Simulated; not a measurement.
Reactions of C₃H₅Cl (`C=C(C)Cl`).

Calculated with an electronic-structure code (gas phase, PBE0-D4/def2-TZVP geometries, no zero-point term in ΔE). CBS: MP2 limit from def2 TZ/QZ plus the TZ coupled-cluster correction, frozen cores. This one scheme is used for every species, atoms too. DFT in def2-TZVPP. No spin–orbit coupling; open shells (•) take unrestricted orbitals. Spin–orbit coupling would lower the free atoms: a little for C, Cl. Bonds to Br are less sure, by a few kJ/mol each and by 10 to 20 or more in all where they break to atoms, as the def2 sets lack core-valence functions. Scalar relativity is left out up to krypton. Each species was taken in one conformer, which may not be the lowest.

```csv
reaction,PBE0-D4 (kJ/mol),PBE-D4 (kJ/mol),CCSD/CBS(def2) (kJ/mol),B2PLYP (kJ/mol)
`C=C(C)Cl` + `[SiH3]S` → `C=C(Cl)S[SiH3]` + CH₄,14,8,21,18
`C=C(C)Cl` → `C/C=C/Cl`,8,8,9,8
`C=C(C)Cl` + `N[SiH](N)N` → `CN[SiH](N)N` + `C=CCl`,60,58,62,60
`C=C(C)Cl` → 3 C• + Cl• + 5 H•,3560,3619,3466,3492
`C=C(C)Cl` + HBr → `C=C(Cl)Br` + CH₄,35,28,39,33
`C=C(C)Cl` + `N=CS` → `C=C(C)SC=N` + HCl,-14,-15,-15,-11
`C=C(C)Cl` → `C=CCl` + `[CH2]` (triplet),454,462,443,445
`C=C(C)Cl` + `BC` → `C=C(C)BC` + HCl,-71,-69,-74,-69
`C=C(C)Cl` + `N[SiH](F)Br` → `CN[SiH](F)Br` + `C=CCl`,57,55,57,56
`C=C(C)Cl` → `C=CCCl`,19,21,14,16
```

(1) Give the CCSD(T)/CBS values in the same order. (An estimate is asked.)

Largest T1 diagnostic: 0.014, for `N=CS`.

Answers

(1) The program gave: 16, 9, 62, 3521, 36, -17, 455, -74, 58, 15 kJ/mol.

Wall times of runs on species here (2 to 14 atoms): PBE-D4/def2-TZVPP single point (19 runs), 0.25 to 3.3 s each; PBE0-D4/def2-TZVP vibrational analysis (13 runs), 1.5 s to 1.9 min each. They ran on 2 to 4 threads of various AMD EPYC, Arm Neoverse and Intel Xeon processors (where recorded). Some hosts were shared, and the program was a development build.
